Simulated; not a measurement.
C$_{2}$H$_{7}$AlBFO. Total charge 0; spin multiplicity 1. The bonds changed during the relaxation, so this is another structure than the one it started from.

```xyz
13

B    -0.413   -1.242    0.415
C     1.073   -0.530   -0.120
C     0.557    0.760    0.096
O     0.982    1.505    1.081
F    -1.398   -0.770   -0.664
Al   -1.206    1.062   -0.915
H    -0.815   -0.829    1.471
H    -0.268   -2.430    0.333
H     1.929   -0.865    0.473
H     1.106   -0.856   -1.157
H     1.754    1.111    1.520
H    -0.982    1.287   -2.469
H    -2.319    1.796   -0.063
```

What are the harmonic wavenumbers in cm⁻¹ at PBE0-D4/def2-TZVP (finite differences of forces, unscaled)? (Best estimate.)

Computed: 109, 161, 225, 323, 359, 419, 463, 473, 544, 565, 585, 635, 727, 730, 748, 755, 919, 937, 1008, 1044, 1110, 1176, 1201, 1405, 1429, 1517, 1925, 1941, 2526, 2599, 3069, 3179, 3674.

Is this a minimum?

Yes, all 33 modes are real.

Give the ideal-gas thermochemistry at 298.15 K and 1 bar (rigid rotor, harmonic oscillator; point group C1, symmetry number 1).

Zero-point energy 230.2 kJ/mol; H(298) − E = 252.5 kJ/mol; entropy 348.1 J/(mol·K), of which translation 166.8, rotation 113.8, vibration 67.6; G(298) − E = 148.7 kJ/mol.

And at 400, 500, 600, 800 and 1000 K?


```csv
T (K),H − E (kJ/mol),S (J/mol/K),G − E (kJ/mol)
400,267.2,390.4,111.0
500,284.3,428.5,70.1
600,303.5,463.5,25.4
800,346.5,525.1,-73.6
1000,393.9,578.0,-184.0
```

Wall-clock times of runs on this molecule (13 atoms): PBE0-D4/def2-TZVP relaxation, 19 s; PBE0-D4/def2-TZVP vibrational analysis, 3 min. They ran on 4 threads of Intel Xeon 6975P-C (where recorded). Some hosts were shared, so the times are rough. The program was a development build.
